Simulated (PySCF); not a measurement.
Gas-phase reaction: 2 ZnCH3 + C4H10 (n-butane) + C2Cl4 ⇌ 2 ZnCl2 + 2 C4H8 (1-butene)

Computed with PySCF and rigid-rotor harmonic-oscillator thermochemistry at 1 bar. † marks an energy on the PBE0/def2-TZVP geometry and frequencies; other levels use their own. MP2 and CCSD(T) freeze the core. Open shells (unrestricted): ZnCH3 (multiplicity 2); the rest are closed-shell singlets. Zn: all electrons, no relativistic terms. ZnCH3: computed as isolated molecules; such fragments, hydroxides, amides, oligomers or adducts are transient or little studied in the gas. MP2 isn't extrapolated to the basis-set limit. CCSD(T) isn't extrapolated to the basis-set limit.

| level | ΔH°(298 K), kJ |
|---|---|
| CCSD(T)/def2-SVP† | -807 |
| MP2/def2-TZVPP† | -780 |
| PBE0/def2-TZVP | ? |
| r2SCAN/def2-TZVP† | ? |
| ωB97M-V/def2-TZVP† | -800 |
| ωB97X-V/def2-TZVP† | ? |

Task: Some entries are withheld; supply them.

Result: 
- PBE0/def2-TZVP, ΔH°(298 K), kJ: -766
- r2SCAN/def2-TZVP†, ΔH°(298 K), kJ: -773
- ωB97X-V/def2-TZVP†, ΔH°(298 K), kJ: -813
